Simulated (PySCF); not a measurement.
PySCF input (M06-2X/def2-TZVPD):

```python
from pyscf import gto, scf, dft

mol = gto.M(
    atom='''
    N    -0.00000000   -0.00000000   -0.55206952
    N     0.00000000    0.00000000    0.55206952
    ''',
    basis='def2-tzvpd',
    charge=0,
    spin=0,
    verbose=4,
)

mf = dft.RKS(mol, xc='m062x').density_fit(auxbasis='def2-universal-jkfit')
mf.grids.level = 4
mf.conv_tol = 1e-9
mf.max_cycle = 100
mf.max_memory = 1500
mf.kernel()
if not mf.converged:
    mf = mf.newton()
    mf.kernel(mf.make_rdm1())
mf.analyze()
```

End of the output:

```
Extra cycle  E= -109.535400694371  delta_E= -1.42e-13  |g|= 1.11e-07  |ddm|= 2.17e-06
converged SCF energy = -109.535400694371
**** SCF Summaries ****
Total Energy =                        -109.535400694370594
Nuclear Repulsion Energy =              23.484074374437483
One-electron Energy =                 -194.220098040603972
Two-electron Energy =                   61.200622971795902
Two-electron Coulomb Energy =           74.853068530823933
DFT Exchange-Correlation Energy =      -13.652445559028031
HOMO-LUMO gap [eV] =                    14.667035105474074
**** MO energy ****
MO #1   energy= -14.8589621930942  occ= 2
MO #2   energy= -14.8567039365369  occ= 2
MO #3   energy= -1.23752314354829  occ= 2
MO #4   energy= -0.6455602865503   occ= 2
MO #5   energy= -0.537461776152454 occ= 2
MO #6   energy= -0.537461776152433 occ= 2
MO #7   energy= -0.51144101395271  occ= 2
MO #8   energy= 0.0275625889763723 occ= 0
MO #9   energy= 0.027562588976446  occ= 0
MO #10  energy= 0.0704789170458993 occ= 0
MO #11  energy= 0.099166012997612  occ= 0
MO #12  energy= 0.248394814609995  occ= 0
MO #13  energy= 0.291349770245367  occ= 0
MO #14  energy= 0.291349808799431  occ= 0
MO #15  energy= 0.306494953607189  occ= 0
MO #16  energy= 0.306494953607253  occ= 0
MO #17  energy= 0.318810704832755  occ= 0
MO #18  energy= 0.318810704832787  occ= 0
MO #19  energy= 0.346930885429233  occ= 0
MO #20  energy= 0.448474387246223  occ= 0
MO #21  energy= 0.448474393589732  occ= 0
MO #22  energy= 0.47344858067079   occ= 0
MO #23  energy= 0.473448580670842  occ= 0
MO #24  energy= 0.507489692917277  occ= 0
MO #25  energy= 0.535741911179972  occ= 0
MO #26  energy= 0.696160215485822  occ= 0
MO #27  energy= 0.756050722372392  occ= 0
MO #28  energy= 0.774535800508357  occ= 0
MO #29  energy= 0.774535800508569  occ= 0
MO #30  energy= 1.05794509349056   occ= 0
MO #31  energy= 1.12376679148878   occ= 0
MO #32  energy= 1.12376725643209   occ= 0
MO #33  energy= 1.28054603130089   occ= 0
MO #34  energy= 1.28054603130094   occ= 0
MO #35  energy= 1.49099269011721   occ= 0
MO #36  energy= 1.49099307018263   occ= 0
MO #37  energy= 1.53778305475288   occ= 0
MO #38  energy= 1.7167162392964    occ= 0
MO #39  energy= 1.71671623929643   occ= 0
MO #40  energy= 1.94847780697555   occ= 0
MO #41  energy= 2.02565255550613   occ= 0
MO #42  energy= 2.02565255550614   occ= 0
MO #43  energy= 2.16842096792623   occ= 0
MO #44  energy= 2.4470729027028    occ= 0
MO #45  energy= 2.55551375195709   occ= 0
MO #46  energy= 2.55551375195722   occ= 0
MO #47  energy= 2.72466588460151   occ= 0
MO #48  energy= 2.94825371962287   occ= 0
MO #49  energy= 3.52174592081831   occ= 0
MO #50  energy= 3.52174656587945   occ= 0
MO #51  energy= 3.61884738595998   occ= 0
MO #52  energy= 3.61884738596      occ= 0
MO #53  energy= 3.72483929015044   occ= 0
MO #54  energy= 3.72483929015045   occ= 0
MO #55  energy= 4.0798357337176    occ= 0
MO #56  energy= 4.07983573371762   occ= 0
MO #57  energy= 4.18322399151368   occ= 0
MO #58  energy= 4.53345162804737   occ= 0
MO #59  energy= 4.5334662469769    occ= 0
MO #60  energy= 4.54284372718975   occ= 0
MO #61  energy= 4.54284372718976   occ= 0
MO #62  energy= 4.64604277533678   occ= 0
MO #63  energy= 4.64605874637      occ= 0
MO #64  energy= 4.89355733278383   occ= 0
MO #65  energy= 4.89355911728595   occ= 0
MO #66  energy= 5.03067357422627   occ= 0
MO #67  energy= 5.03067357422628   occ= 0
MO #68  energy= 5.04121629167922   occ= 0
MO #69  energy= 6.12250633092935   occ= 0
MO #70  energy= 6.22531592486286   occ= 0
MO #71  energy= 6.22531592486294   occ= 0
MO #72  energy= 6.56956565754465   occ= 0
MO #73  energy= 31.7671148048717   occ= 0
MO #74  energy= 32.4778197286073   occ= 0
 ** Mulliken pop on meta-lowdin orthogonal AOs  **
 ** Mulliken pop  **
pop of  0 N 1s            1.99996
pop of  0 N 2s            1.60605
pop of  0 N 3s            0.02287
pop of  0 N 4s            0.00042
pop of  0 N 5s            0.00010
pop of  0 N 6s            0.00000
pop of  0 N 2px           0.99348
pop of  0 N 2py           0.99348
pop of  0 N 2pz           1.34988
pop of  0 N 3px           0.00057
pop of  0 N 3py           0.00057
pop of  0 N 3pz           0.00555
pop of  0 N 4px           0.00003
pop of  0 N 4py           0.00003
pop of  0 N 4pz           0.00044
pop of  0 N 3dxy          0.00000
pop of  0 N 3dyz          0.00544
pop of  0 N 3dz^2         0.01241
pop of  0 N 3dxz          0.00544
pop of  0 N 3dx2-y2       0.00000
pop of  0 N 4dxy          0.00000
pop of  0 N 4dyz          0.00002
pop of  0 N 4dz^2         0.00053
pop of  0 N 4dxz          0.00002
pop of  0 N 4dx2-y2       0.00000
pop of  0 N 5dxy          0.00000
pop of  0 N 5dyz          0.00019
pop of  0 N 5dz^2         0.00016
pop of  0 N 5dxz          0.00019
pop of  0 N 5dx2-y2       0.00000
pop of  0 N 4f-3          0.00000
pop of  0 N 4f-2          0.00000
pop of  0 N 4f-1          0.00027
pop of  0 N 4f+0          0.00162
pop of  0 N 4f+1          0.00027
pop of  0 N 4f+2          0.00000
pop of  0 N 4f+3          0.00000
pop of  1 N 1s            1.99996
pop of  1 N 2s            1.60605
pop of  1 N 3s            0.02287
pop of  1 N 4s            0.00042
pop of  1 N 5s            0.00010
pop of  1 N 6s            0.00000
pop of  1 N 2px           0.99348
pop of  1 N 2py           0.99348
pop of  1 N 2pz           1.34988
pop of  1 N 3px           0.00057
pop of  1 N 3py           0.00057
pop of  1 N 3pz           0.00555
pop of  1 N 4px           0.00003
pop of  1 N 4py           0.00003
pop of  1 N 4pz           0.00044
pop of  1 N 3dxy          0.00000
pop of  1 N 3dyz          0.00544
pop of  1 N 3dz^2         0.01241
pop of  1 N 3dxz          0.00544
pop of  1 N 3dx2-y2       0.00000
pop of  1 N 4dxy          0.00000
pop of  1 N 4dyz          0.00002
pop of  1 N 4dz^2         0.00053
pop of  1 N 4dxz          0.00002
pop of  1 N 4dx2-y2       0.00000
pop of  1 N 5dxy          0.00000
pop of  1 N 5dyz          0.00019
pop of  1 N 5dz^2         0.00016
pop of  1 N 5dxz          0.00019
pop of  1 N 5dx2-y2       0.00000
pop of  1 N 4f-3          0.00000
pop of  1 N 4f-2          0.00000
pop of  1 N 4f-1          0.00027
pop of  1 N 4f+0          0.00162
pop of  1 N 4f+1          0.00027
pop of  1 N 4f+2          0.00000
pop of  1 N 4f+3          0.00000
 ** Mulliken atomic charges  **
charge of    0N =     -0.00000
charge of    1N =      0.00000
Dipole moment(X, Y, Z, Debye): -0.00000, -0.00000,  0.00000
```

This state (charge 0, singlet) is run at the relaxed geometry of the species with charge 1 and multiplicity 2.
